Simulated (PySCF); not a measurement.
C₃H₉Ge, charge +1, singlet, geometry from GFN2-xTB (a state made from the parent by changing its charge). Base run: PBE/3-21G (PySCF).

Geometry (Å):
```xyz
13

C      2.2418     0.9547    -0.3087
C      1.5991    -0.2266     0.2509
C      0.6059    -0.2052     1.2055
Ge    -1.0289    -0.1519    -0.2371
H      3.3060     0.9170    -0.0531
H      1.8221     1.8867     0.0649
H      2.2220     0.9295    -1.4017
H      1.9387    -1.1862    -0.1298
H      0.3899    -1.1192     1.7516
H      0.4430     0.7154     1.7612
H     -0.8624    -1.3301    -1.1417
H     -0.8741     1.1774    -0.9060
H     -2.1427    -0.2665     0.7545
```
Charge +1, spin multiplicity 1.
All else is at PySCF's defaults.
Base energy -2185.22710 Eh.

Each row names what was changed in the base input (with any setting that the change needs).

```tsv
change	ΔE vs base (mEh)	grid points	electrons on the grid	outcome
base	0.000	151272	58.00007	converged
grids.level = 1	0.018	45208	57.99984	converged
grids.prune = off	0.000	242912	58.00007	converged
grids.level = 2	0.005	95016	58.00006	converged
grids.radi_method = delley	0.002	162848	58.00007	converged
grids.atom_grid = (50, 194)	-0.011	85696	57.99993	converged
grids.level = 0	16.281	11288	58.00733	converged
grids.prune = dft.gen_grid.sg1_prune	-	-	-	input refused
grids.radi_method = mura_knowles	0.000	144368	58.00007	converged
grids.atom_grid = (99, 590)	0.013	421520	58.00000	converged
small_rho_cutoff = 0	0.000	151272	58.00007	converged
```

- grids.prune = dft.gen_grid.sg1_prune: ended with `IndexError: index 32 is out of bounds for axis 0 with size 19`
